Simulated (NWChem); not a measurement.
System: C₄H₅NO; SMILES Nc1ccoc1

NWChem printed, in part:

```
             Northwest Computational Chemistry Package (NWChem) 7.3.0
             --------------------------------------------------------

                             Geometry "geometry" -> ""
                             -------------------------

 Output coordinates in angstroms (scale by  1.889725989 to convert to a.u.)

  No.       Tag          Charge          X              Y              Z
 ---- ---------------- ---------- -------------- -------------- --------------
    1 N                    7.0000    -0.01974300     2.09598200     0.07510200
    2 C                    6.0000    -0.01777100     0.70901700     0.00450500
    3 C                    6.0000     1.14818900    -0.12887300     0.01348200
    4 C                    6.0000     0.68828100    -1.41197400     0.00724500
    5 O                    8.0000    -0.64989200    -1.43960800    -0.00160000
    6 C                    6.0000    -1.08434600    -0.15172600    -0.00894900
    7 H                    1.0000     0.75664900     2.52872800    -0.41163800
    8 H                    1.0000    -0.89373500     2.52413300    -0.20671200
    9 H                    1.0000     2.18766400     0.19234200     0.03623000
   10 H                    1.0000     1.19340000    -2.37506000     0.00898800
   11 H                    1.0000    -2.16013200    -0.00138400    -0.00618500

 Effective nuclear repulsion energy (a.u.)     223.5403341115

                              NWChem Property Module
                              ----------------------

                                 NWChem DFT Module
                                 -----------------

 Summary of "ao basis" -> "ao basis" (spherical)
 ------------------------------------------------------------------------------
       Tag                 Description            Shells   Functions and Types
 ---------------- ------------------------------  ------  ---------------------
 N                          6-31+g*                  8       18   4s3p1d
 C                          6-31+g*                  8       18   4s3p1d
 O                          6-31+g*                  8       18   4s3p1d
 H                          6-31+g*                  2        2   2s

            General Information
            -------------------
          SCF calculation type: DFT
          Wavefunction type:  closed shell.
          No. of atoms     :    11
          No. of electrons :    44
           Alpha electrons :    22
            Beta electrons :    22
          Charge           :     0
          Spin multiplicity:     1
          Use of symmetry is: off; symmetry adaption is: off
          Maximum number of iterations: 150
          AO basis - number of functions:   118
                     number of shells:    58
          Convergence on energy requested:  1.00D-06
          Convergence on density requested:  1.00D-05
          Convergence on gradient requested:  5.00D-04

              XC Information
              --------------
                         B3LYP Method XC Potential
                     Hartree-Fock (Exact) Exchange  0.200
                        Slater Exchange Functional  0.800 local
                    Becke 1988 Exchange Functional  0.720 non-local
              Lee-Yang-Parr Correlation Functional  0.810
                  VWN I RPA Correlation Functional  0.190 local

             Grid Information
             ----------------
          Grid used for XC integration:  medium
          Radial quadrature: Mura-Knowles
          Angular quadrature: Lebedev.
          Tag              B.-S. Rad. Rad. Pts. Rad. Cut. Ang. Pts.
          ---              ---------- --------- --------- ---------
          N                   0.65       49          13.0       434
          C                   0.70       49          12.0       434
          O                   0.60       49          12.0       434
          H                   0.35       45          13.0       434
          Grid pruning is: on
          Number of quadrature shells:   519
          Spatial weights used:  Erf1

      Superposition of Atomic Density Guess
      -------------------------------------

 Sum of atomic energies:        -282.19751297

      Non-variational initial energy
      ------------------------------

 Total energy =    -286.177762
 1-e energy   =    -824.224239
 2-e energy   =     314.506143
 HOMO         =      -0.206594
 LUMO         =       0.027643

   convergence    iter        energy       DeltaE   RMS-Dens  Diis-err
 ---------------- ----- ----------------- --------- --------- ---------
 d= 0,ls=0.0,diis     1   -285.3029426736 -5.09D+02  1.94D-02  6.23D-01
 d= 0,ls=0.0,diis     2   -285.3519906434 -4.90D-02  8.93D-03  2.25D-01
 d= 0,ls=0.0,diis     3   -285.3645381748 -1.25D-02  2.75D-03  1.09D-01
 d= 0,ls=0.0,diis     4   -285.3763324393 -1.18D-02  8.95D-04  1.56D-03
 d= 0,ls=0.0,diis     5   -285.3764683019 -1.36D-04  2.25D-04  5.55D-04
  Resetting Diis
 d= 0,ls=0.0,diis     6   -285.3765313593 -6.31D-05  7.00D-05  3.69D-05
 d= 0,ls=0.0,diis     7   -285.3765351206 -3.76D-06  6.70D-05  4.07D-06
 d= 0,ls=0.0,diis     8   -285.3765339635  1.16D-06  3.45D-05  1.46D-05
 d= 0,ls=0.0,diis     9   -285.3765355562 -1.59D-06  5.94D-06  1.79D-07
 d= 0,ls=0.0,diis    10   -285.3765355763 -2.02D-08  1.81D-06  8.17D-09

         Total DFT energy =     -285.376535576339
      One electron energy =     -828.866903347137
           Coulomb energy =      359.039356886596
    Exchange-Corr. energy =      -39.089323227266
 Nuclear repulsion energy =      223.540334111467

 Numeric. integr. density =       43.999997827773

                       DFT Final Molecular Orbital Analysis
                       ------------------------------------

 Vector   20  Occ=2.000000D+00  E=-3.441491D-01
              MO Center= -7.2D-02,  1.0D+00,  8.2D-02, r^2= 2.8D+00
   Bfn.  Coefficient  Atom+Function         Bfn.  Coefficient  Atom+Function
  ----- ------------  ---------------      ----- ------------  ---------------
     5      0.376276   1 N  pz               23      0.295358   2 C  pz
     9      0.263969   1 N  pz               77     -0.251131   5 O  pz
    81     -0.167114   5 O  pz               27      0.149868   2 C  pz
    10     -0.134046   1 N  s                46      0.122316   3 C  s
     4      0.119176   1 N  py               41      0.112139   3 C  pz

 Vector   21  Occ=2.000000D+00  E=-2.505765D-01
              MO Center=  5.8D-01, -2.7D-01,  3.6D-02, r^2= 2.8D+00
   Bfn.  Coefficient  Atom+Function         Bfn.  Coefficient  Atom+Function
  ----- ------------  ---------------      ----- ------------  ---------------
    41      0.399670   3 C  pz               59      0.288986   4 C  pz
    45      0.268635   3 C  pz               77     -0.258423   5 O  pz
     5     -0.221133   1 N  pz               63      0.188004   4 C  pz
    81     -0.186331   5 O  pz                9     -0.175605   1 N  pz
    95     -0.126178   6 C  pz               99     -0.078040   6 C  pz

 Vector   22  Occ=2.000000D+00  E=-2.044869D-01
              MO Center= -3.7D-01,  3.8D-01,  5.2D-02, r^2= 3.1D+00
   Bfn.  Coefficient  Atom+Function         Bfn.  Coefficient  Atom+Function
  ----- ------------  ---------------      ----- ------------  ---------------
   100      0.410884   6 C  s                95      0.394892   6 C  pz
     5     -0.316762   1 N  pz               99      0.288107   6 C  pz
     9     -0.259105   1 N  pz               29      0.257383   2 C  px
    23      0.251836   2 C  pz               59     -0.244467   4 C  pz
    28     -0.213586   2 C  s                46     -0.184893   3 C  s

 Vector   23  Occ=0.000000D+00  E=-3.246653D-03
              MO Center= -7.2D-02,  2.3D+00, -5.1D-01, r^2= 8.1D+00
   Bfn.  Coefficient  Atom+Function         Bfn.  Coefficient  Atom+Function
  ----- ------------  ---------------      ----- ------------  ---------------
    28      3.324011   2 C  s                64      3.096999   4 C  s
    10     -2.761136   1 N  s                46     -2.679825   3 C  s
    30      1.961705   2 C  py               66      0.753358   4 C  py
    47      0.595290   3 C  px              100     -0.531340   6 C  s
    12      0.519880   1 N  py                6     -0.471663   1 N  s

 Vector   24  Occ=0.000000D+00  E= 7.534993D-03
              MO Center=  8.2D-02, -7.2D-01, -4.0D-02, r^2= 4.9D+00
   Bfn.  Coefficient  Atom+Function         Bfn.  Coefficient  Atom+Function
  ----- ------------  ---------------      ----- ------------  ---------------
    46      2.950883   3 C  s               100     -1.920817   6 C  s
    29     -1.585422   2 C  px               28     -0.710735   2 C  s
    67     -0.671110   4 C  pz               64     -0.616861   4 C  s
    47     -0.564737   3 C  px              103     -0.535089   6 C  pz
    49      0.475918   3 C  pz               63     -0.435723   4 C  pz

 Vector   25  Occ=0.000000D+00  E= 2.019020D-02
              MO Center=  1.5D+00, -1.5D+00, -6.0D-02, r^2= 1.1D+01
   Bfn.  Coefficient  Atom+Function         Bfn.  Coefficient  Atom+Function
  ----- ------------  ---------------      ----- ------------  ---------------
    28     14.542975   2 C  s                46    -10.665335   3 C  s
   100     -6.183306   6 C  s                30     -3.764096   2 C  py
    64      3.611707   4 C  s                47      3.108227   3 C  px
   101     -1.507729   6 C  px              102     -0.732625   6 C  py
    29      0.572427   2 C  px               82     -0.359054   5 O  s

     Multipole analysis of the density
     ---------------------------------

     L   x y z        total         alpha         beta         nuclear
     -   - - -        -----         -----         ----         -------
     0   0 0 0     -0.000000    -22.000000    -22.000000     44.000000

     1   1 0 0      0.179233     -0.054595     -0.054595      0.288423
     1   0 1 0      0.547549      0.158092      0.158092      0.231365
     1   0 0 1     -0.451467     -0.255303     -0.255303      0.059139

     2   2 0 0    -22.802331    -71.106285    -71.106285    119.410240
     2   1 1 0     -1.951998      1.461992      1.461992     -4.875982
     2   1 0 1     -0.213680     -0.383788     -0.383788      0.553897
     2   0 2 0    -23.446932   -156.336218   -156.336218    289.225504
     2   0 1 1     -2.635414     -0.422733     -0.422733     -1.789949
     2   0 0 2    -29.268089    -15.089566    -15.089566      0.911042

 *** CALLING NEW AORESP DRIVER FOR CLOSED AND OPEN SHELLS ***
 Entering AOResponse driver routine

--------------------------------------------------------------------------------

          -----------------------------------------------
          Solving response equations for perturbing field
          -----------------------------------------------

 number of frequencies:     1
 frequency in a.u.:  0.0000000E+00
 Perturbing field: electric
 Using El. Dipole Length Gauge

 Setting up CPKS with frequency omega =      0.00000000 a.u.

 STATIC response

                                NWChem CPHF Module
                                ------------------

  scftype          =     RHF
  nclosed          =       22
  nopen            =        0
  variables        =     2112
  # of vectors     =        3
  tolerance        = 0.10D-03
  level shift      = 0.00D+00
  max iterations   =       50
  max subspace     =       30

 SCF residual:    3.0212484927923318E-005

Iterative solution of linear equations
  No. of variables     2112
  No. of equations        3
  Maximum subspace       30
        Iterations       50
       Convergence  1.0D-04

   iter   nsub   residual    time
   ----  ------  --------  ---------
     1      3    6.17D+00      35.9
     2      6    3.28D+00      41.9
     3      9    2.88D-01      48.6
     4     12    1.56D-01      55.2
     5     15    1.75D-02      61.4
     6     18    4.44D-03      67.5
     7     21    5.91D-04      73.7
     8     24    6.15D-05      80.0

 Electric Dipole Response Matrix (nonzero elements):

              1        2        3
    1   60.8260  -0.4839   0.2684
    2   -0.4839  67.4124   0.0321
    3    0.2684   0.0321  37.9144

 ------------------------------------------
 average:        55.38424 + I       0.00000

 DFT Linear Response polarizability / au
 Frequency  =       0.0000000 / au
              X              Y              Z
 -----------------------------------------------
 X      60.8259922     -0.4839363      0.2683686
 Y      -0.4838946     67.4123717      0.0321269
 Z       0.2683685      0.0321259     37.9143709
 -----------------------------------------------
 Eigenvalues =      60.7938109     67.4477445     37.9111794
 Isotropic   =      55.3842449
 Anisotropic =      26.8355951
 -----------------------------------------------

 Magnetic Dipole Response Matrix (nonzero elements):

 Exiting AOResponse driver routine
```

Level: B3LYP/6-31+G* (spherical d). Coordinates come from a PBE0/def2-SVP optimisation. B3LYP is NWChem's, with the RPA form of VWN correlation.

Q: Which NWChem input produces such a log?

A: One answer among several that fit: the input that was run:
```
start job
memory heap 200 mb stack 900 mb global 1100 mb
geometry units angstroms noautosym nocenter noautoz
  N     -0.019743     2.095982     0.075102
  C     -0.017771     0.709017     0.004505
  C      1.148189    -0.128873     0.013482
  C      0.688281    -1.411974     0.007245
  O     -0.649892    -1.439608    -0.001600
  C     -1.084346    -0.151726    -0.008949
  H      0.756649     2.528728    -0.411638
  H     -0.893735     2.524133    -0.206712
  H      2.187664     0.192342     0.036230
  H      1.193400    -2.375060     0.008988
  H     -2.160132    -0.001384    -0.006185
end
basis spherical
  * library 6-31+g*
end
dft
  xc b3lyp
  iterations 150
end
property
  response 1 0.0
end
task dft property
```
